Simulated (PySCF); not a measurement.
SMILES c1(ccc(CC)s1)O (GFN2-xTB optimised geometry):

```
16

C     -1.769     2.708    -0.058
C     -1.894     1.190     0.002
C     -0.571     0.498     0.000
C      0.687     0.998     0.000
C      1.707     0.012     0.000
C      1.210    -1.249     0.000
O      1.921    -2.396     0.000
S     -0.534    -1.249     0.000
H     -1.244     3.013    -0.959
H     -2.759     3.159    -0.066
H     -1.227     3.082     0.807
H     -2.480     0.838    -0.853
H     -2.445     0.905     0.905
H      0.907     2.050     0.000
H      2.759     0.228     0.000
H      1.333    -3.159    -0.004
```

Level of theory: CAM-B3LYP/def2-TZVP in PySCF.

What are the frontier orbital energies and the dipole moment?

HOMO-2 -10.85 eV, HOMO-1 -8.42 eV, HOMO -7.11 eV, LUMO 0.94 eV, LUMO+1 1.10 eV; dipole moment 1.25 D.

On the same geometry PBE/def2-TZVP (PySCF) gives HOMO-2 -7.87 eV, HOMO-1 -6.04 eV, HOMO -4.80 eV, LUMO -1.01 eV, LUMO+1 -0.82 eV; dipole moment 1.13 D.

Meta-Löwdin charges at CAM-B3LYP/def2-TZVP: C1 -0.33, C2 -0.19, C3 -0.12, C4 -0.15, C5 -0.21, C6 0.10, O7 -0.46, S8 0.19, H9 0.11, H10 0.11, H11 0.11, H12 0.11, H13 0.11, H14 0.12, H15 0.13, H16 0.35.
